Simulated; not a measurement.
All-electron atom: Sc in [Ar] 3d1 4s2 (the NIST ground configuration).

Calculated with a radial shooting solver on a logarithmic mesh with Libxc functionals: Dirac Kohn-Sham, PBE, spin-unpolarised, spherical densities, point nucleus; open shells are shared between the two j in proportion to 2j + 1.

Energy parts (eV):
| part | energy |
|---|---|
| total | -20791.205 |
| kinetic | 20973.983 |
| electron-nucleus | -49415.941 |
| Hartree | 8708.995 |
| exchange-correlation | -1058.242 |

Orbitals (lengths in bohr, moments of r in powers of bohr):
| orbital | occ. | eigenvalue (eV) | <1/r> | <r^4> | <r> |
|---|---|---|---|---|---|
| 1s1/2 | 2 | -4396.589 | 20.77 | 0.0001326 | 0.07304 |
| 2s1/2 | 2 | -474.2329 | 4.307 | 0.03447 | 0.3433 |
| 2p1/2 | 2 | -391.2613 | 4.235 | 0.02781 | 0.3059 |
| 2p3/2 | 4 | -386.6196 | 4.186 | 0.02863 | 0.3085 |
| 3s1/2 | 2 | -55.0311 | 1.306 | 2.892 | 1.075 |
| 3p1/2 | 2 | -33.9596 | 1.180 | 4.510 | 1.163 |
| 3p3/2 | 4 | -33.4498 | 1.170 | 4.637 | 1.171 |
| 3d3/2 | 0.4 | -3.2526 | 0.7616 | 70.26 | 1.865 |
| 3d5/2 | 0.6 | -3.2223 | 0.7591 | 71.42 | 1.871 |
| 4s1/2 | 2 | -4.1828 | 0.3480 | 420.1 | 3.721 |
| 4p1/2 | 0 | -1.4820 | 0.2548 | 1597 | 5.046 |
| 4p3/2 | 0 | -1.4597 | 0.2531 | 1637 | 5.077 |

The highest occupied level is 3d5/2 at -3.222 eV. The density falls to 0.001 e/bohr^3 at r = 4.97 bohr.

The run behind this took 0.12 s (wall time) on one thread (processor not recorded).
